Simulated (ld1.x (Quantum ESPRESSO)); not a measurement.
How hard is this Cm (Z = 96) PAW potential?

| Item | Value |
| --- | --- |
| Element | curium (Cm) |
| Generator | ld1.x (Quantum ESPRESSO) 7.5 |
| Type | PAW |
| Functional | PBE |
| Relativity | scalar-relativistic |
| Frozen core | [Xe] 4f14 5d10 |
| Valence charge | 18 |
| Reference configuration | 5f7 6s2 6p6 6d1.5 7s1.5 7p0 |
| Partial waves | 6s (bound): rcut 2.05, rcutus 2.15 bohr; 7s (bound): rcut 2.05, rcutus 2.15 bohr; 6p (bound): rcut 2.30, rcutus 2.85 bohr; 7p (bound, empty): rcut 2.30, rcutus 2.85 bohr; 6d (bound): rcut 2.45, rcutus 3.25 bohr; 6d channel at 0.65 Ry: rcut 2.45, rcutus 3.25 bohr; 5f (bound): rcut 1.10, rcutus 1.50 bohr; 5f channel at 0.8 Ry: rcut 1.10, rcutus 1.50 bohr |
| Local potential | all-electron potential smoothed inside 3.20 bohr (lloc = -2) |
| Core correction | Bessel-smoothed model core inside 0.85 bohr |
| Augmentation charge | GAUSS, radius 1.00 bohr |

The pseudo-atom Hamiltonian at the reference potential is diagonalised in spherical Bessel functions j_l(qr) that vanish at 20 bohr, with q² up to the cutoff. All-electron valence levels (Ry): 6s -4.0891, 7s -0.3224, 6p -1.8796, 7p -0.0791, 6d -0.1327, 5f -0.4707.

Question: How do the lowest levels (Ry) of each channel move with the cutoff, and are there ghosts?

Answer:

| cutoff (Ry) | s #1 | s #2 | p #1 | p #2 | d #1 | d #2 | f #1 | f #2 | Σ f·Δε (mRy) |
| --- | --- | --- | --- | --- | --- | --- | --- | --- | --- |
| 8 | -4.0587 | -0.2912 | -1.8744 | -0.0629 | -0.1321 | 0.0485 | 0.0924 | 0.2041 | 4083.0 |
| 12 | -4.0879 | -0.3134 | -1.8792 | -0.0718 | -0.1328 | 0.0483 | 0.0923 | 0.2037 | 3960.8 |
| 18 | -4.0887 | -0.3220 | -1.8795 | -0.0789 | -0.1329 | 0.0483 | 0.0923 | 0.2029 | 3944.0 |
| 30 | -4.0891 | -0.3227 | -1.8796 | -0.0791 | -0.1329 | 0.0483 | 0.0338 | 0.0940 | 3532.8 |
| 40 | -4.0891 | -0.3227 | -1.8796 | -0.0791 | -0.1329 | 0.0483 | -0.3306 | 0.0926 | 981.8 |
| 50 | -4.0891 | -0.3227 | -1.8796 | -0.0791 | -0.1329 | 0.0483 | -0.4532 | 0.0926 | 123.1 |
| 60 | -4.0891 | -0.3227 | -1.8796 | -0.0791 | -0.1329 | 0.0483 | -0.4685 | 0.0926 | 16.5 |
| 80 | -4.0891 | -0.3227 | -1.8796 | -0.0791 | -0.1329 | 0.0483 | -0.4697 | 0.0926 | 7.5 |
| 110 | -4.0891 | -0.3227 | -1.8796 | -0.0791 | -0.1329 | 0.0483 | -0.4706 | 0.0926 | 1.3 |
| 140 | -4.0891 | -0.3227 | -1.8796 | -0.0791 | -0.1329 | 0.0483 | -0.4708 | 0.0926 | 0.4 |
| 180 | -4.0891 | -0.3227 | -1.8796 | -0.0791 | -0.1329 | 0.0483 | -0.4708 | 0.0926 | 0.2 |
| 400 | -4.0891 | -0.3227 | -1.8796 | -0.0791 | -0.1329 | 0.0483 | -0.4708 | 0.0926 | 0.0 |

Result: no extra level below or beside the all-electron valence levels (s, p, d, f tested); 10 mRy is reached at 80 Ry and 1 mRy at 140 Ry.

Test run stopped at test 1 of 7 (negative rho).

Cost: the calculation behind this needed 2.2 s of wall time on one thread (processor not recorded).
